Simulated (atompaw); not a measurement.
# Plane-wave convergence, PAW (atompaw) potential for silver (Ag)

Ag (Z = 47), PAW, made with atompaw 4.2.0.5 (PBE, scalar-relativistic). Core [Kr], reference 4d10 5s1 5p0. Waves: 5s (bound): rc 3.00 bohr; 5s channel at 1.85 Ry: rc 3.00 bohr; 5p (bound, empty): rc 3.00 bohr; 5p channel at 1.95 Ry: rc 3.00 bohr; 4d (bound): rc 3.00 bohr; 4d channel at 1.65 Ry: rc 3.00 bohr. Local part: bessel scheme, radius 2.65 bohr. Core correction: smooth core density matched at 1.60 bohr. Augmentation charge: gaussian compensation charge, radius 2.95 bohr; PAW radius 3.00 bohr; waves and projectors: custom rrkj vanderbiltortho.

The pseudo-atom Hamiltonian at the reference potential is diagonalised in spherical Bessel functions j_l(qr) that vanish at 20 bohr, with q² up to the cutoff. All-electron valence levels (Ry): 5s -0.3238, 5p -0.0541, 4d -0.5471.

How do the lowest levels (Ry) of each channel move with the cutoff, and are there ghosts?

```json
{"cutoff (Ry)": "8", "s #1": "-0.3238", "p #1": "-0.0540", "p #2": "0.0556", "d #1": "-0.5356", "f #1": "0.1105", "Σ f·Δε (mRy)": "115.0"}
{"cutoff (Ry)": "10", "s #1": "-0.3238", "p #1": "-0.0540", "p #2": "0.0556", "d #1": "-0.5459", "f #1": "0.1105", "Σ f·Δε (mRy)": "12.2"}
{"cutoff (Ry)": "12", "s #1": "-0.3238", "p #1": "-0.0540", "p #2": "0.0556", "d #1": "-0.5469", "f #1": "0.1105", "Σ f·Δε (mRy)": "2.0"}
{"cutoff (Ry)": "18", "s #1": "-0.3238", "p #1": "-0.0540", "p #2": "0.0556", "d #1": "-0.5471", "f #1": "0.1105", "Σ f·Δε (mRy)": "0.4"}
{"cutoff (Ry)": "21", "s #1": "-0.3238", "p #1": "-0.0540", "p #2": "0.0556", "d #1": "-0.5471", "f #1": "0.1105", "Σ f·Δε (mRy)": "0.2"}
{"cutoff (Ry)": "25", "s #1": "-0.3238", "p #1": "-0.0540", "p #2": "0.0556", "d #1": "-0.5471", "f #1": "0.1105", "Σ f·Δε (mRy)": "0.2"}
{"cutoff (Ry)": "400", "s #1": "-0.3238", "p #1": "-0.0540", "p #2": "0.0556", "d #1": "-0.5471", "f #1": "0.1105", "Σ f·Δε (mRy)": "0.0"}
```

Result: no extra level below or beside the all-electron valence levels (s, p, d, f tested); 10 mRy is reached at 12 Ry and 1 mRy at 18 Ry.

Cost: the atompaw run behind this took 8.3 s on one thread (processor not recorded).
